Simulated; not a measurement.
Reactions of C₃H₉NZn, SMILES `[CH3][Zn][N](C)C`.

Computed with an electronic-structure code on PBE0-D4/def2-TZVP structures; ΔE is electronic, products minus reactants. CBS: MP2 limit from def2 TZ/QZ plus the TZ coupled-cluster correction, frozen cores. This one scheme is used for every species. DFT in def2-TZVPP. Scalar relativity is left out up to krypton. Each species was taken in one conformer, which may not be the lowest.

```
                                                                reaction  RPA@PBE/def2-TZVPP (kcal/mol)  PBE-D4 (kcal/mol)
 `[CH3][Zn][N](C)C` + `F[Si](F)(F)S` → `[CH3][Zn][S][Si](F)(F)F` + `CNC`                          -25.0              -27.1
                     `[CH3][Zn][N](C)C` + NH₃ → `[CH3][Zn][NH2]` + `CNC`                           -1.3               -1.4
            `[CH3][Zn][N](C)C` + `OC1=NC1` → `COC1=NC1` + `C[N](C)[ZnH]`                           13.6               15.7
`[CH3][Zn][N](C)C` + `C=CN[SiH2]Cl` → `C=CN(C)[SiH2]Cl` + `C[N](C)[ZnH]`                           10.2               11.3
```

Q: Give the CCSD(T)/CBS values in the same order. (Estimate.)

A: The calculation gave: -28.5, -2.0, 16.5, 12.3 kcal/mol.

Largest T1 diagnostic: 0.015, for `C[N](C)[ZnH]`.

Wall-clock times of runs on species here: PBE0-D4/def2-TZVP vibrational analysis (11 runs), 7.5 s to 3 min each. They ran on 2 to 4 threads of various AMD EPYC and Arm Neoverse processors (where recorded), plus one NVIDIA H100 GPU for 3 of the runs. Some shared hosts and GPUs; development build.
